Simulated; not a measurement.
Kinetic energies: the exact non-interacting value of the Kohn-Sham orbitals and orbital-free approximations, as 100 (|E| - |E exact|)/|E exact|, negative where the magnitude is too small. Species: Mg [Ne] 3s2; Au [Xe] 4f14 5d10 6s1; Mc [Rn] 5f14 6d10 7s2 7p3. Method: non-relativistic Kohn-Sham, LDA (Slater exchange, Perdew-Wang correlation), spin-polarised, spherical densities, point nucleus; computed with a radial shooting solver on a logarithmic mesh with Libxc functionals. Every spin shell is full or empty, so the densities are truly spherical. Functionals are evaluated on that one density, not self-consistently.

| functional | Mg | Au | Mc |
|---|---|---|---|
| exact (hartree) | 198.540 | 17854.7 | 43567.1 |
| Thomas-Fermi | -7.95 | -4.65 | -4.10 |
| von Weizsacker | -33.93 | -64.47 | -68.70 |
| TF + vW | +58.12 | +30.88 | +27.20 |
| TF + vW/5 | +5.27 | +2.46 | +2.16 |
| LC94 | +0.03 | +0.01 | +0.03 |
| APBEK | +0.17 | +0.03 | +0.04 |
| revAPBEK | +0.60 | +0.17 | +0.16 |
| Pearson | -2.01 | -0.85 | -0.74 |
| LKT | +33.91 | +15.96 | +13.88 |
| PG1 | +27.67 | +12.44 | +10.78 |
| Ernzerhof | +0.14 | -0.49 | -0.45 |

Run times: 3 timed runs behind this needed 0.09 to 0.26 s of wall time each, on one thread (processor not recorded).
